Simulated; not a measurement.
C2H6GeO2 can be A, `[GeH3][O]C1CO1`, or B, `[OH][Ge]1([OH])[CH2][CH2]1`.

Program: an electronic-structure code. Geometries: PBE0-D4/def2-TZVP. ΔE: electronic, gas phase. CCSD(T)/CBS adds triple-zeta CCSD(T) − MP2 to the extrapolated MP2 energy (def2 sets, frozen cores). DFT in def2-TZVPP. B3LYP here is the variant with VWN-RPA as its local correlation; programs differ in this. For Ge outer-core shells are correlated without core-valence functions, which leaves a few kJ/mol of doubt a bond. Scalar relativity is left out up to krypton. One conformer a species, not always the lowest.

A:

```xyz
11

Ge   -0.1104   -1.5527   -1.0120
O     0.2483   -0.8373    0.5890
C     0.6016    0.4840    0.6520
C    -0.4103    1.5356    0.7443
O     0.3520    1.1015    1.8727
H    -0.4138   -3.0184   -0.7021
H    -1.3168   -0.8147   -1.6177
H     1.1256   -1.3897   -1.9143
H     1.5817    0.7078    0.2241
H    -1.4554    1.2377    0.7627
H    -0.2025    2.5463    0.4013
```

B:

Z-matrix (Å, degrees):
```
Ge
O 1 1.762
C 1 1.916 2 123.0
O 1 1.772 2 107.0 3 151.6
C 1 1.902 2 119.5 3 -58.0
H 2 0.961 1 110.6 3 -120.6
H 3 1.086 1 119.4 2 4.0
H 3 1.086 1 121.0 2 151.7
H 4 0.960 1 111.6 2 -137.8
H 5 1.085 1 119.6 2 2.8
H 5 1.085 1 119.9 2 -143.6
```

Task: Which is lower in electronic energy at CCSD(T)/CBS, and by how much? (An estimate is asked.)

Result: the program gave: B, by 34.7 kcal/mol.

Task: Give E(B) − E(A) in kcal/mol with B3LYP-D4, B2PLYP, B3LYP, CCSD/def2-TZVPP, MP2/def2-TZVPP, PBE-D4, ωB97M-V. (Best estimate.)

Result: the program gave: B3LYP-D4 -28.1, B2PLYP -30.9, B3LYP -27.8, CCSD/def2-TZVPP -31.9, MP2/def2-TZVPP -36.2, PBE-D4 -28.3, ωB97M-V -30.0. None reverses the order clearly.

Largest T1 diagnostic: 0.012.

In def2-TZVPP, CCSD(T) changes the Hartree–Fock value by −7.9 kcal/mol (the triples alone add −0.6 kcal/mol) and MP2 changes it by −11.6 kcal/mol. From PBE to PBE0 (25 % exact exchange), in def2-TZVPP and without D4, E(B) − E(A) moves by −0.8 kcal/mol.

Wall times of runs on species here (11 atoms): PBE-D4/def2-TZVPP single point (2 runs), 2.6 to 2.8 s each; PBE0-D4/def2-TZVPP single point (2 runs), 3.2 to 3.4 s each; B3LYP-D4/def2-TZVPP single point (2 runs), 5.5 s each; wB97M-V/def2-TZVPP single point (2 runs), 13 s each; PBE0-D4/def2-TZVP relaxation (2 runs), 47 to 73 s each; CCSD(T)/def2-TZVPP single point (2 runs), 4.5 to 4.9 min each. They ran on 4 threads of Arm Neoverse V1. The hosts were shared, and the program was a development build.
